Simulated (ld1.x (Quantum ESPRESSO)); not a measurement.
## Pa: TM pseudisation with PBE, scalar-relativistic reference atom.

Pa, norm-conserving Troullier–Martins (Kleinman–Bylander form), made with ld1.x (Quantum ESPRESSO) 7.5 (PBE, scalar-relativistic). Core [Rn], reference 5f2 6d1 7s2 7p0. Waves: 7p (bound, empty): rc 4.00 bohr; 6d (bound): rc 2.45 bohr; 5f (bound): rc 1.50 bohr; 7s (bound): rc 3.65 bohr. Local part: the s channel. Core correction: Bessel-smoothed model core inside 0.80 bohr.

All-electron outer shells of the reference configuration (PBE, scalar-relativistic, ld1.x):

```json
{"shell": "6s", "level (eV)": "-45.67", "outermost node (bohr)": "0.80", "outermost maximum (bohr)": "1.39"}
{"shell": "6p", "level (eV)": "-22.40", "outermost node (bohr)": "0.91", "outermost maximum (bohr)": "1.65"}
{"shell": "7s", "level (eV)": "-4.16", "outermost node (bohr)": "1.79", "outermost maximum (bohr)": "3.54"}
{"shell": "6d", "level (eV)": "-2.37", "outermost node (bohr)": "1.10", "outermost maximum (bohr)": "2.46"}
{"shell": "5f", "level (eV)": "-2.35", "outermost node (bohr)": "0.45", "outermost maximum (bohr)": "1.11"}
{"shell": "7p", "level (eV)": "-1.16", "outermost node (bohr)": "2.27", "outermost maximum (bohr)": "5.02"}
```

Results:

* Cutoffs needed: 100 Ry and 110 Ry (the cutoffs (Ry, on a coarse ladder) from which the occupation-weighted sum of valence levels, in a spherical-Bessel basis at the reference potential, stays within 10 and 1 mRy of its value at 400 Ry)
* Ghost test: no extra level below or beside the all-electron valence levels (p, d, f, s tested) (spherical-Bessel basis up to 400 Ry, 20 bohr box)
* Configuration tests: 2 of 7 tests not solved or not reliable

Generation and tests took about 1.9 s on one core of a shared server CPU.
